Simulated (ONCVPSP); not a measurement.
Building the ONCV potential for U (PBE, scalar-relativistic).

ONCVPSP 4.0.1 was run on this input:

```
# ATOM AND REFERENCE CONFIGURATION
# atsym  z   nc   nv     iexc    psfile
  U 92.00   13    5        4      upf
#
#   n    l    f
    1    0    2.00
    2    0    2.00
    2    1    6.00
    3    0    2.00
    3    1    6.00
    3    2   10.00
    4    0    2.00
    4    1    6.00
    4    2   10.00
    4    3   14.00
    5    0    2.00
    5    1    6.00
    5    2   10.00
    5    3    3.00
    6    0    2.00
    6    1    6.00
    6    2    1.00
    7    0    2.00
#
# PSEUDOPOTENTIAL AND OPTIMIZATION
# lmax
    3
#
#   l,   rc,      ep,       ncon, nbas, qcut
    0    2.45    0.00    3    8    5.20
    1    1.75    0.00    4    7    3.80
    2    4.00    0.00    4    8    4.30
    3    1.35    0.00    5    9    7.80
#
# LOCAL POTENTIAL
# lloc, lpopt,  rc(5),   dvloc0
    4    1    1.05    1.00
#
# VANDERBILT-KLEINMAN-BYLANDER PROJECTORs
# l, nproj, debl
    0    3    0.50
    1    2    1.10
    2    2    0.40
    3    2    1.40
#
# MODEL CORE CHARGE
# icmod, fcfact, rcfact
    3    5.25    1.40
#
# LOG DERIVATIVE ANALYSIS
# epsh1, epsh2, depsh
   -3.00    5.00    0.02
#
# OUTPUT GRID
# rlmax, drl
    6.00    0.01
#
# TEST CONFIGURATIONS
# ncnf
    4
# nvcnf
#   n    l    f
    5
    5    3    3.00
    6    0    2.00
    6    1    6.00
    6    2    1.00
    7    0    1.00
#
    5
    5    3    3.00
    6    0    2.00
    6    1    6.00
    6    2    1.00
    7    0    0.00
#
    5
    5    3    3.00
    6    0    2.00
    6    1    6.00
    6    2    0.00
    7    0    0.00
#
    5
    5    3    2.00
    6    0    2.00
    6    1    6.00
    6    2    1.00
    7    0    2.00
#
```

Command:

```bash
oncvpsp.x < U.dat > U.out
```

The program printed (shortened: citation, most of the input echo, consistency checks and plot data are left out):

```
ONCVPSP  (Optimized Norm-Conservinng Vanderbilt PSeudopotential)
scalar-relativistic version 4.0.1

#   n    l    f        energy (Ha)
    1    0    2.00    -4.2669974E+03
    2    0    2.00    -7.9781210E+02
    2    1    6.00    -6.6231738E+02
    3    0    2.00    -2.0143285E+02
    3    1    6.00    -1.6384138E+02
    3    2   10.00    -1.3135414E+02
    4    0    2.00    -5.1334068E+01
    4    1    6.00    -3.9061909E+01
    4    2   10.00    -2.6749632E+01
    4    3   14.00    -1.3699386E+01
    5    0    2.00    -1.1402963E+01
    5    1    6.00    -7.6150911E+00
    5    2   10.00    -3.6373964E+00
    5    3    3.00    -1.2281280E-01
    6    0    2.00    -1.7587775E+00
    6    1    6.00    -8.5401921E-01
    6    2    1.00    -8.5465327E-02
    7    0    2.00    -1.5559177E-01

Reference configufation results
  iterations    27
  all-electron total energy (Ha)   -2.79790613D+04

Begin loop to  construct optimized pseudo wave functions
and semi-local pseudopoentials for all angular momenta

   Wellstate for l =  0  n =  8
     eigenvalue =   0.3444
     asymptotic potential =   0.8444
     half-point radius =  7.0490

Calculating optimized projector #   1

 for l=   0

    Fraction of norm inside rc  0.967826
    Optimizing pswf for qcut=   5.19 a_B^-1,  ecut=  13.48 Ha
    Residual kinetic energy error=  6.53D-07 Ha

    Energy error per electron        Cutoff
         Ha          eV             Ha
         0.01000     0.27211        6.20
         0.00100     0.02721        8.61
         0.00010     0.00272       10.48
         0.00001     0.00027       11.78

Calculating optimized projector #   2

 for l=   0

    Fraction of norm inside rc  0.089879
    Optimizing pswf for qcut=   5.19 a_B^-1,  ecut=  13.48 Ha
    Residual kinetic energy error=  8.56D-07 Ha

    Energy error per electron        Cutoff
         Ha          eV             Ha
         0.01000     0.27211        4.69
         0.00100     0.02721        8.19
         0.00010     0.00272       10.38
         0.00001     0.00027       11.88

Calculating optimized projector #   3

 for l=   0

    Fraction of norm inside rc  0.102271
    Optimizing pswf for qcut=   5.19 a_B^-1,  ecut=  13.48 Ha
    Residual kinetic energy error=  1.75D-06 Ha

    Energy error per electron        Cutoff
         Ha          eV             Ha
         0.01000     0.27211        5.54
         0.00100     0.02721        8.71
         0.00010     0.00272       10.80
         0.00001     0.00027       12.42

   Wellstate for l =  1  n =  7
     eigenvalue =   0.2460
     asymptotic potential =   0.7460
     half-point radius =  4.6986

Calculating optimized projector #   1

 for l=   1

    Fraction of norm inside rc  0.496368
    Optimizing pswf for qcut=   3.81 a_B^-1,  ecut=   7.25 Ha
    Residual kinetic energy error=  2.26D-02 Ha

    Energy error per electron        Cutoff
         Ha          eV             Ha
         0.01000     0.27211       10.01
         0.00100     0.02721       39.71
         0.00010     0.00272       47.80
         0.00001     0.00027       62.10

Calculating optimized projector #   2

 for l=   1

    Fraction of norm inside rc  0.100429
    Optimizing pswf for qcut=   3.81 a_B^-1,  ecut=   7.25 Ha
    Residual kinetic energy error=  9.49D-03 Ha

    Energy error per electron        Cutoff
         Ha          eV             Ha
         0.01000     0.27211        6.90
         0.00100     0.02721       20.90
         0.00010     0.00272       59.54
         0.00001     0.00027       70.02

   Wellstate for l =  2  n =  7
     eigenvalue =   0.3145
     asymptotic potential =   0.8145
     half-point radius =  6.4574

Calculating optimized projector #   1

 for l=   2

    Fraction of norm inside rc  0.748675
    Optimizing pswf for qcut=   4.30 a_B^-1,  ecut=   9.22 Ha
    Residual kinetic energy error=  3.24D-09 Ha

    Energy error per electron        Cutoff
         Ha          eV             Ha
         0.01000     0.27211        3.34
         0.00100     0.02721        4.71
         0.00010     0.00272        5.88
         0.00001     0.00027        6.78

Calculating optimized projector #   2

 for l=   2

    Fraction of norm inside rc  0.285205
    Optimizing pswf for qcut=   4.30 a_B^-1,  ecut=   9.22 Ha
    Residual kinetic energy error=  2.33D-08 Ha

    Energy error per electron        Cutoff
         Ha          eV             Ha
         0.01000     0.27211        3.57
         0.00100     0.02721        4.92
         0.00010     0.00272        6.16
         0.00001     0.00027        7.16

   Wellstate for l =  3  n =  6
     eigenvalue =   1.2772
     asymptotic potential =   1.7772
     half-point radius =  3.1627

Calculating optimized projector #   1

 for l=   3

    Fraction of norm inside rc  0.513699
    Optimizing pswf for qcut=   7.80 a_B^-1,  ecut=  30.45 Ha
    Residual kinetic energy error=  4.79D-02 Ha

    Energy error per electron        Cutoff
         Ha          eV             Ha
         0.01000     0.27211       60.89
         0.00100     0.02721      165.85
         0.00010     0.00272      188.01
         0.00001     0.00027      205.25

Calculating optimized projector #   2

 for l=   3

    Fraction of norm inside rc  0.141012
    Optimizing pswf for qcut=   7.80 a_B^-1,  ecut=  30.45 Ha
    Residual kinetic energy error=  2.91D-02 Ha

    Energy error per electron        Cutoff
         Ha          eV             Ha
         0.01000     0.27211       34.78
         0.00100     0.02721       70.78
         0.00010     0.00272      212.16
         0.00001     0.00027      238.13

Construct Vanderbilt / Kleinmman-Bylander projectors

B matrix Hermiticity error, ll=   0
   1   2    1.5420E-04
   1   3   -2.0455E-04
   2   3    1.7835E-05

  Orthonormal projector coefficients  1.5039E+01  2.4434E+00  2.7547E-01

B matrix Hermiticity error, ll=   1
   1   2    1.1836E-04

  Orthonormal projector coefficients  1.2417E+01  3.3652E+00

B matrix Hermiticity error, ll=   2
   1   2    2.1672E-05

  Orthonormal projector coefficients  5.2848E+00  3.2555E-01

B matrix Hermiticity error, ll=   3
   1   2    2.7805E-04

  Orthonormal projector coefficients -6.2246E+01 -4.0428E+00

Model core correction analysis
  based on d2Exc/dn_idn_j

d2excae - all-electron derivatives

   -1.485514D-02   -1.604885D-02   -1.293747D-02   -5.475494D-03
   -2.919298D-03
   -1.604860D-02   -2.318741D-02   -1.844395D-02   -4.805167D-03
   -1.454789D-03
   -1.293718D-02   -1.844389D-02   -2.027894D-02   -9.527446D-03
   -3.088557D-03
   -5.475229D-03   -4.805032D-03   -9.527320D-03   -1.618437D-02
   -1.595725D-02
   -2.918725D-03   -1.454557D-03   -3.087787D-03   -1.595455D-02
   -2.243101D-02

d2excps - pseudofunction derivatives with no core correction

   -3.172108D-02   -2.843920D-02   -1.817028D-02   -6.379216D-03
   -4.018459D-03
   -2.843798D-02   -3.249576D-02   -2.032948D-02   -5.475629D-03
   -2.525536D-03
   -1.817089D-02   -2.032986D-02   -2.165451D-02   -9.887039D-03
   -3.309836D-03
   -6.379079D-03   -5.475560D-03   -9.886933D-03   -1.618827D-02
   -1.605707D-02
   -4.018022D-03   -2.525303D-03   -3.309043D-03   -1.605436D-02
   -2.254867D-02

rms 2nd derivative error    5.475524E-03

rmatch, rhocmatch    1.2366    4.4928

Teter function model core charge with specified parameters

d2excps - pseudofunction derivatives with core correction

   -1.822575D-02   -1.745385D-02   -1.335941D-02   -5.708974D-03
   -3.125801D-03
   -1.745386D-02   -1.879686D-02   -1.540690D-02   -4.818987D-03
   -1.402257D-03
   -1.335921D-02   -1.540672D-02   -1.869385D-02   -9.412181D-03
   -3.036218D-03
   -5.708738D-03   -4.818853D-03   -9.412060D-03   -1.603590D-02
   -1.599071D-02
   -3.125236D-03   -1.402022D-03   -3.035444D-03   -1.598798D-02
   -2.240868D-02

rms 2nd derivative error    1.498805E-03

Pseudoatom total energy  -51.872690

Diagnostic tests using Vanderbilt-Kleinman-Bylander pseudopotentials
  1 or more projectors used as specified by nproj input data

   l    rcore       rmatch      e in        delta e   norm test  slope test

   0   2.4602894   2.5349892  -1.7587775   0.0000048   1.0001616   1.0001544
   0   2.4602894   2.5349892  -0.1555918   0.0000028   1.0000357   1.0000119
   0   2.4602894   2.5349892   0.3444082   0.0000262   1.0001609   1.0001609

   1   1.7599458   1.8133815  -0.8540192  -0.0000079   1.0000756   1.0000961
   1   1.7599458   1.8133815   0.2459808   0.0000688   0.9998093   0.9998093

   2   4.0180989   4.1400971  -0.0854653  -0.0000001   1.0000266   1.0000287
   2   4.0180989   4.1400971   0.3145347   0.0000011   1.0000880   1.0000880

   3   1.3526584   1.3937280  -0.1228128   0.0000251   1.0001580   1.0000856
   3   1.3526584   1.3937280   1.2771872  -0.0000327   1.0005134   1.0005134

 Testing for bound ghosts
   n   l    E NL Schr. Eq   E Basis Diag.   E Cutoff

       0                       -4.386466     58.08  WARNING - GHOST(-)
   1   0       -1.758773       -1.758771     58.08
   2   0       -0.155589       -0.142154     58.08

   2   1       -0.854027       -0.853418     71.50

   3   2       -0.085465       -0.085325     21.35

   4   3       -0.122788       -0.111183    269.39

 Testing for highly-localized positive-energy ghosts
       l    <radius>/rc     E Basis Diag.   E Cutoff

       1        0.277764        0.169183     71.50  WARNING - GHOST(+)

       2        0.737992        1.741194     21.35  WARNING - GHOST(+)

       3        0.357308      105.828971    269.39  WARNING - GHOST(+)

Test configuration 0

   n   l     f        eae           eps        diff
   1   0  2.0000-4266.99739060
   2   0  2.0000 -797.81210092
   2   1  6.0000 -662.31737987
   3   0  2.0000 -201.43285150
   3   1  6.0000 -163.84138161
   3   2 10.0000 -131.35414117
   4   0  2.0000  -51.33406810
   4   1  6.0000  -39.06190904
   4   2 10.0000  -26.74963220
   4   3 14.0000  -13.69938642
   5   0  2.0000  -11.40296255
   5   1  6.0000   -7.61509105
   5   2 10.0000   -3.63739644
   5   3  3.0000   -0.12281280   -0.12278769    2.51D-05
   6   0  2.0000   -1.75877753   -1.75877274    4.80D-06
   6   1  6.0000   -0.85401921   -0.85402712   -7.91D-06
   6   2  1.0000   -0.08546533   -0.08546541   -8.63D-08
   7   0  2.0000   -0.15559177   -0.15558900    2.76D-06

    Total energies and differences
      AE_ref= -2.79790613D+04  AE_tst= -2.79790613D+04  dif=  0.00D+00
      PS_ref= -5.18726896D+01  PS_tst= -5.18726896D+01  dif= -9.95D-14
      PSP excitation error=  9.95D-14

Test configuration 1

   n   l     f        eae           eps        diff
   1   0  2.0000-4267.22104313
   2   0  2.0000 -798.03478132
   2   1  6.0000 -662.54008018
   3   0  2.0000 -201.65515105
   3   1  6.0000 -164.06368288
   3   2 10.0000 -131.57642469
   4   0  2.0000  -51.55645930
   4   1  6.0000  -39.28430099
   4   2 10.0000  -26.97200460
   4   3 14.0000  -13.92171809
   5   0  2.0000  -11.62527633
   5   1  6.0000   -7.83744214
   5   2 10.0000   -3.85978547
   5   3  3.0000   -0.34461621   -0.34509639   -4.80D-04
   6   0  2.0000   -1.98209116   -1.98249581   -4.05D-04
   6   1  6.0000   -1.07717929   -1.07702734    1.52D-04
   6   2  1.0000   -0.28935521   -0.28920336    1.52D-04
   7   0  1.0000   -0.34140755   -0.34148412   -7.66D-05

    Total energies and differences
      AE_ref= -2.79790613D+04  AE_tst= -2.79788149D+04  dif=  2.46D-01
      PS_ref= -5.18726896D+01  PS_tst= -5.16260631D+01  dif=  2.47D-01
      PSP excitation error= -1.71D-04

Test configuration 2

   n   l     f        eae           eps        diff
   1   0  2.0000-4267.48099150
   2   0  2.0000 -798.29341720
   2   1  6.0000 -662.79873955
   3   0  2.0000 -201.91315867
   3   1  6.0000 -164.32168918
   3   2 10.0000 -131.83442462
   4   0  2.0000  -51.81452513
   4   1  6.0000  -39.54235726
   4   2 10.0000  -27.23002865
   4   3 14.0000  -14.17967858
   5   0  2.0000  -11.88304480
   5   1  6.0000   -8.09520317
   5   2 10.0000   -4.11751043
   5   3  3.0000   -0.60026365   -0.60160328   -1.34D-03
   6   0  2.0000   -2.24016461   -2.24129527   -1.13D-03
   6   1  6.0000   -1.33317638   -1.33289818    2.78D-04
   6   2  1.0000   -0.52111479   -0.52077199    3.43D-04

    Total energies and differences
      AE_ref= -2.79790613D+04  AE_tst= -2.79783721D+04  dif=  6.89D-01
      PS_ref= -5.18726896D+01  PS_tst= -5.11829205D+01  dif=  6.90D-01
      PSP excitation error= -5.59D-04

Test configuration 3

psatom: WARNING lschvkbb convergence error n,l,iter=   3   2   4
ea(ii),et,emin,emax -9.272223E-02 -1.019944E-01 -1.019944E-01 -1.019944E-01
run_config: WARNING for fully non-local PS atom, stg. 1
 WARNING no output for configuration 4

Test configuration 4

   n   l     f        eae           eps        diff
   1   0  2.0000-4267.43721009
   2   0  2.0000 -798.26202201
   2   1  6.0000 -662.76657337
   3   0  2.0000 -201.89427953
   3   1  6.0000 -164.30274507
   3   2 10.0000 -131.81500833
   4   0  2.0000  -51.79292908
   4   1  6.0000  -39.52027880
   4   2 10.0000  -27.20795178
   4   3 14.0000  -14.15894748
   5   0  2.0000  -11.85764954
   5   1  6.0000   -8.06549801
   5   2 10.0000   -4.07824479
   5   3  2.0000   -0.51379168   -0.51552004   -1.73D-03
   6   0  2.0000   -2.14360654   -2.15283686   -9.23D-03
   6   1  6.0000   -1.20715713   -1.20695712    2.00D-04
   6   2  1.0000   -0.36012778   -0.35881283    1.31D-03
   7   0  2.0000   -0.38547455   -0.38610430   -6.30D-04

    Total energies and differences
      AE_ref= -2.79790613D+04  AE_tst= -2.79787491D+04  dif=  3.12D-01
      PS_ref= -5.18726896D+01  PS_tst= -5.15615259D+01  dif=  3.11D-01
      PSP excitation error=  1.08D-03
```

Note: ghosts flagged at negative energy: s at -119.4 eV; GHOST(+) flagged for p at 4.6 eV, d at 47.4 eV. A true bound ghost makes a file unfit for plane-wave use.

The run took about 8.3 s on one core of a shared server CPU.
